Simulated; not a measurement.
Eu4+, configuration [Kr] 4d10 4f5 5s2 5p5 5f1 (not the ground configuration).

All-electron calculation, scalar-relativistic Kohn-Sham, r2SCAN, spin-polarised, spherical densities, finite nucleus; open shells are filled with parallel spins first (spin-orbit coupling, left out, can overturn this in heavy ions); meta-GGA in the generalised Kohn-Sham scheme; Fermi nuclear charge, rms radius 5.1115 fm. Program: a radial shooting solver on a logarithmic mesh with Libxc functionals.

Energy parts (hartree):
| part | energy |
|---|---|
| total | -10839.7646 |
| kinetic | 11612.8065 |
| electron-nucleus | -26292.9737 |
| Hartree | 4080.9484 |
| exchange-correlation | -240.5458 |

Orbitals (lengths in bohr, moments of r in powers of bohr; <r^-3> diverges for s and p1/2; r(90%) holds 90 % of the orbital's charge):
orbital	occ.	eigenvalue (hartree)	<r^-3>	<r>	r(90%)	<1/r>
1s up	1	-1782.239	-	0.02232	0.0404	70.21
1s down	1	-1782.234	-	0.02232	0.0404	70.21
2s up	1	-295.3231	-	0.09509	0.147	16.29
2s down	1	-295.3226	-	0.09509	0.147	16.29
2p up	3	-263.2429	10780	0.08391	0.137	15.23
2p down	3	-263.2399	10780	0.08391	0.137	15.23
3s up	1	-67.11572	-	0.2493	0.366	5.977
3s down	1	-67.02016	-	0.2490	0.365	5.983
3p up	3	-57.07931	2252	0.2479	0.371	5.619
3p down	3	-56.98277	2257	0.2476	0.370	5.626
3d up	5	-43.64970	303.3	0.2261	0.352	5.323
3d down	5	-43.57352	304.1	0.2258	0.352	5.329
4s up	1	-15.34823	-	0.5645	0.809	2.511
4s down	1	-15.11679	-	0.5646	0.810	2.509
4p up	3	-12.01582	499.8	0.5965	0.866	2.314
4p down	3	-11.78402	498.6	0.5966	0.866	2.312
4d up	5	-7.35141	56.89	0.6471	0.969	2.043
4d down	5	-7.11690	56.72	0.6477	0.970	2.041
4f up	5	-2.28905	8.222	0.8055	1.33	1.566
4f down	0	-2.05867	8.085	0.8200	1.37	1.550
5s up	1	-3.61890	-	1.298	1.85	1.024
5s down	1	-3.46509	-	1.320	1.88	1.002
5p up	3	-2.72074	84.56	1.457	2.09	0.8995
5p down	2	-2.59186	79.51	1.482	2.13	0.8796
5f up	1	-0.69826	0.4878	3.405	5.00	0.3707

The highest occupied level is 5f up at -19.001 eV. The configuration is held as typed, so some empty levels lie below it. Spin moment in Bohr magnetons: 7. Summed over all electrons, <r^2> = 42.29 bohr^2, which gives a Langevin (diamagnetic) susceptibility term of -33.5 x 10^-6 cm^3/mol.

Cost: the run behind this took 0.21 s on one thread (processor not recorded).
